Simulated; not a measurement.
# Counterpoise correction, worked out

The pair of F⁻ (SMILES [F-], atom 1) and OCS (SMILES O=C=S, atoms 2–4), both closed shells, in one local arrangement (a lower one may exist), relaxed at PBE0-D4/def2-TZVPD:

```csv
atom,x (Å),y (Å),z (Å)
F1,0.9183,-0.1645,-2.5725
O2,-0.7486,0.1348,2.0871
C3,-0.3513,0.0629,0.9850
S4,0.1817,-0.0332,-0.4995
```

Program: an electronic-structure code. Basis: def2-TZVPPD. Cores are frozen in the correlated methods.

MP2 total energies in eV:

| system | geometry | basis functions | energy |
| --- | --- | --- | --- |
| pair | pair | all | -16616.84908 |
| F⁻ | as in the pair | all (partner as ghosts) | -2714.16798 |
| OCS | as in the pair | all (partner as ghosts) | -13901.95252 |
| F⁻ | as in the pair | its own | -2714.14478 |
| OCS | as in the pair | its own | -13901.93925 |
| F⁻ | free (PBE0-D4 minimum) | its own | -2714.14478 |
| OCS | free (PBE0-D4 minimum) | its own | -13901.93708 |

(1) Work out the interaction energy with and without the counterpoise correction, the superposition error, and the binding energy from the relaxed fragments.

The T1 diagnostic stays at or below 0.023.

Answers

(1) Without correction: -16616.84908 − (-2714.14478) − (-13901.93925) = -0.76505 eV.
With correction (each fragment in the whole basis): -16616.84908 − (-2714.16798) − (-13901.95252) = -0.72858 eV = -16.80 kcal/mol.
The superposition error is the difference, 0.03647 eV, 5 % of the uncorrected value: each fragment borrows its partner's functions.
Deformation from the free shapes: 0.00000 eV for F⁻ and -0.00217 eV for OCS (a small negative value is possible, since the free shapes are minima of another method).
Binding energy from relaxed fragments: -0.72858 + 0.00000 + (-0.00217) = -0.73075 eV = -16.85 kcal/mol (electronic, without zero-point energy; negative means bound). For comparison, the corrected interaction energy by CCSD(T) at an estimated basis limit (MP2 extrapolated from triple and quadruple zeta, plus CCSD(T) − MP2 in triple zeta) is -0.833 eV.

For scale, one of the runs: CCSD(T)/def2-TZVPPD, 168 basis functions, launched by `dft run in.yaml --threads 2 --pin off --events-out ev --progress --plain --max-ram 5222MiB`. Hardware: 2 CPU threads of an Arm Neoverse V1, shared host. Wall time 36 s; peak host memory 1.4 GiB.
